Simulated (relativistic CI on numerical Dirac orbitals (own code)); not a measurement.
# Og⁴⁴⁺: sensitivity of the levels to the model

Base calculation: Dirac-Coulomb-Breit CI, separate exchange-only KLI orbitals for each configuration, QED by a radiative potential, unscaled Slater integrals.

Configurations in the expansion (outside the closed core [Kr] 4d10 4f14): 5s2 5p6 5d6, 5s2 5p6 5d5 5f, 5s2 5p5 5d7, 5s2 5p6 5d5 5g, 5s2 5p4 5d8, 5s2 5p6 5d5 6s, 5s 5p6 5d7, 5s2 5p6 5d4 5f 6s, 5s2 5p6 5d4 6s2, 5s2 5p6 5d5 6p, 5p6 5d8, 5s2 5p6 5d5 6d, 5s2 5p6 5d5 7s, 5s 5p6 5d5 6s2, 5s 5p6 5d6 6s, 5p6 5d7 6s. Levels of other configurations are missing.

The lowest level and the first level of each name with at least 55 % of one term (blank where a level has no safe partner in the second run):

```tsv
Level	Base (cm⁻¹)	Shift (cm⁻¹)
5s2 5p6 5d6 3F_4	0	0
5s2 5p6 5d6 3P_0	77055	+9
5s2 5p6 5d6 3G_5	440166	-692
5s2 5p6 5d6 3H_6	443718	-693
5s2 5p6 5d6 3P_1	500127	-683
5s2 5p6 5d6 3F_3	506563	-679
5s2 5p6 5d6 5D_2	836358	-1382
5s2 5p6 5d6 5D_0	842117	-1380
5s2 5p6 5d6 3H_5	872376	-1382
5s2 5p6 5d6 1I_6	885590	-1381
5s2 5p6 5d6 1S_0	1048211	-1351
5s2 5p5 5d7 5G°_6	1922280	+4096
5s2 5p5 5d7 3P°_0	1948069	+4230
```

At this charge energies of transitions that change n are usually good to better than 1 %, and those within a shell (Δn = 0) to a few per cent.

Problem. One thing was changed in a second run, which moved the levels as shown. Which?
A. QED terms removed
B. P86 correlation estimate
C. configuration mixing switched off
D. Breit term removed

Solution. A. QED terms removed. QED shifts follow the density of s (and p1/2) electrons at the nucleus, so configurations move by their count of such electrons; where none moves, the smaller shifts of p3/2 electrons and of j = l + 1/2 against j = l − 1/2 set the pattern.

LS names give the leading component of a level, which can be under half, so a name can repeat, a term be missing and a line seem to break the LS rules.

Timing: of two timed runs behind this, the shorter needed 2 s of wall time and the longer 2.4 s, on one thread (processor not recorded).
